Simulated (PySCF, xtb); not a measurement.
C4H9NSi, SMILES C1C(C[SiH2]1)=NC.

GFN2-xTB run with xtb 6.7.1 at its own geometry gives an orbital gap of 3.90 eV and a dipole moment of 2.00 D.

Geometry optimised at ωB97X-D3(BJ)/def2-SVP. The structure was generated by enumeration, and PubChem lists no compound with its InChIKey, so it may never have been made.

What does PBE/def2-TZVP (PySCF) give? (Estimate from the structure and the level; the computed values follow.)

gap 4.29 eV (levels -5.51 and -1.22 eV), dipole 1.47 D.
